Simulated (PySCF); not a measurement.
Isomers of [C5H9N2S]+.

All values: wB97X-D/def2-SVPD (PySCF) at GFN2-xTB geometries, gas phase, one conformer each. Core orbitals are frozen in the response; Δα² is half the sum of the squared differences of the principal polarisabilities.

Task: Rank by mean static polarisability, lowest first.
A. `[CH3:1][n+:2]1[cH:3][cH:4][n:5]([CH2:6][SH:7])[cH:8]1` (charge +1) with C4–N5–C6–S7 -99°, N5–C6–S7–H 83°
B. `[CH3:1][CH2:2][c:3]1[n:4][s:5][cH:6][n+:7]1[CH3:8]` (charge +1) with C1–C2–C3–N4 89°
C. `[CH3:1][S:2][c:3]1[nH+:4][cH:5][nH:6][c:7]1[CH3:8]` (charge +1) with C1–S2–C3–N4 -163°

Result: B (12.13 Å³), A (12.67 Å³), C (12.91 Å³).

Task: Rank by polarisability anisotropy Δα, highest first.
A. `[CH3:1][S:2][CH2:3][c:4]1[cH:5][nH+:6][cH:7][nH:8]1` (charge +1) with C1–S2–C3–C4 86°, S2–C3–C4–C5 -106°
B. `[CH3:1][n:2]1[cH:3][c:4]([SH:5])[cH:6][n+:7]1[CH3:8]` (charge +1) with C3–C4–S5–H 0°
C. `[CH3:1][S:2][c:3]1[nH+:4][cH:5][nH:6][c:7]1[CH3:8]` (charge +1) with C1–S2–C3–N4 -163°
D. `[CH3:1][n+:2]1[cH:3][cH:4][n:5]([CH2:6][SH:7])[cH:8]1` (charge +1) with C4–N5–C6–S7 -99°, N5–C6–S7–H 83°

Result: B (7.63 Å³), C (7.14 Å³), D (5.45 Å³), A (4.61 Å³).

All values together:

| SMILES | HOMO (eV) | LUMO (eV) | α (Å³) | Δα (Å³) |
| --- | --- | --- | --- | --- |
| C[n+]1ccn(CS)c1 | -13.02 | -3.53 | 12.67 | 5.45 |
| CCc1nsc[n+]1C | -14.88 | -5.08 | 12.13 | 5.29 |
| CSc1cn(C)c[nH+]1 | -12.29 | -3.30 | 13.03 | 7.82 |
| CSc1[nH+]c[nH]c1C | -12.17 | -3.37 | 12.91 | 7.14 |
| Cn1cc(S)c[n+]1C | -12.40 | -3.80 | 13.01 | 7.63 |
| CSCc1c[nH+]c[nH]1 | -11.99 | -3.59 | 12.77 | 4.61 |
| CCc1csn[n+]1C | -14.95 | -5.41 | 12.23 | 5.41 |

Conformers: `[CH3:1][n+:2]1[cH:3][cH:4][n:5]([CH2:6][SH:7])[cH:8]1` (charge +1) with C4–N5–C6–S7 -99°, N5–C6–S7–H 83°; `[CH3:1][CH2:2][c:3]1[n:4][s:5][cH:6][n+:7]1[CH3:8]` (charge +1) with C1–C2–C3–N4 89°; `[CH3:1][S:2][c:3]1[cH:4][n:5]([CH3:6])[cH:7][nH+:8]1` (charge +1) with C1–S2–C3–C4 0°; `[CH3:1][S:2][c:3]1[nH+:4][cH:5][nH:6][c:7]1[CH3:8]` (charge +1) with C1–S2–C3–N4 -163°; `[CH3:1][n:2]1[cH:3][c:4]([SH:5])[cH:6][n+:7]1[CH3:8]` (charge +1) with C3–C4–S5–H 0°; `[CH3:1][S:2][CH2:3][c:4]1[cH:5][nH+:6][cH:7][nH:8]1` (charge +1) with C1–S2–C3–C4 86°, S2–C3–C4–C5 -106°; `[CH3:1][CH2:2][c:3]1[cH:4][s:5][n:6][n+:7]1[CH3:8]` (charge +1) with C1–C2–C3–C4 89°.

Time and hardware: 7 timed runs behind this (TDDFT wB97X-D/def2-SVPD; inputs of 17 atoms) took 50 to 67 s of wall time each (median 57 s), on one thread of Arm Neoverse V1 or Intel Xeon Platinum 8581C. The hosts were shared with other jobs.
